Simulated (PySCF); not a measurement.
C₅H₉ClSi₂.
Numbering: `[CH3:1][C:2]#[C:3][SiH2:4]/[C:5]([Cl:6])=[CH:7]\[SiH3:8]` (hydrogens: H9, H10, H11 on C1; H12, H13 on Si4; H14 on C7; H15, H16, H17 on Si8)

Computed, not measured: TDDFT CAM-B3LYP/def2-SVPD, vertical, gas phase, core orbitals frozen in the response in PySCF. Isolated species at its PBE0-D3(BJ)/def2-SVP geometry (one conformer only). Torsions of this conformer, `[CH3:1][C:2]#[C:3][SiH2:4]/[C:5]([Cl:6])=[CH:7]\[SiH3:8]`: C3–Si4–C5–Cl6 179°.

Kohn–Sham orbitals with the atoms that hold most of them (Löwdin shares over 4%, at most four atoms; ? is withheld):

| orbital | ε (eV) | atoms |
| --- | --- | --- |
| HOMO-3 | -10.21 | Cl6 68%, C5 11%, Si4 6%, C3 5% |
| HOMO-2 | -9.29 | C3 37%, C2 34%, C1 7%, Si4 6% |
| HOMO-1 | -9.23 | ? |
| HOMO | ? | Cl6 28%, C7 28%, C5 26%, Si8 6% |
| LUMO | -0.19 | ? |
| LUMO+1 | 0.63 | Si4 18%, C2 18%, C3 17%, Cl6 12% |
| LUMO+2 | 0.95 | Si8 17%, C1 17%, C2 12%, Si4 10% |

Which atoms hold the LUMO, and with what shares?

C7 (bonded to C, Si and H) 28%; C5 (bonded to C, Cl and Si) 28%; Si8 (bonded to C and 3 H) 12%; Si4 (bonded to 2 C and 2 H) 8%. By element: carbon 57% or more, silicon 20%.

Which atoms hold the HOMO-1, and with what shares?

C3 (bonded to C and Si) 32%; C2 (bonded to 2 C) 30%; C1 (bonded to C and 3 H) 6%; C5 (bonded to C, Cl and Si) 6%.

What is the HOMO energy, and the HOMO–LUMO gap?

ε(HOMO) = -8.88 eV; the gap is 8.69 eV (0.3192 hartree).

How does S1 compare with the orbital gap of 8.69 eV?

S1 is at 5.74 eV (f = 0.0001), 2.94 eV below the gap, made of HOMO-2→LUMO+1 (63%). Its leading pair isn't HOMO and LUMO; the energies of that pair differ by 9.92 eV. 

One configuration dominates each of S2 and S8. Which, and how do the shares of the two leading atoms of either orbital change from the occupied to the empty one?

- S2 (5.83 eV, f 0.236), HOMO→LUMO (89%): Cl6 28% → at most 8%, C7 28% → 28%, C5 26% → 28%
- S8 (6.68 eV, f 0.018), HOMO-2→LUMO (88%): C3 37% → at most 8%, C2 34% → at most 8%, C7 at most 7% → 28%, C5 at most 7% → 28%

Timing: the TDDFT CAM-B3LYP/def2-SVPD run behind this (17 atoms in its input) took 7.6 min on one thread of Arm Neoverse V2, with a peak memory of 1.5 GiB. The host was shared, so the time is rough.
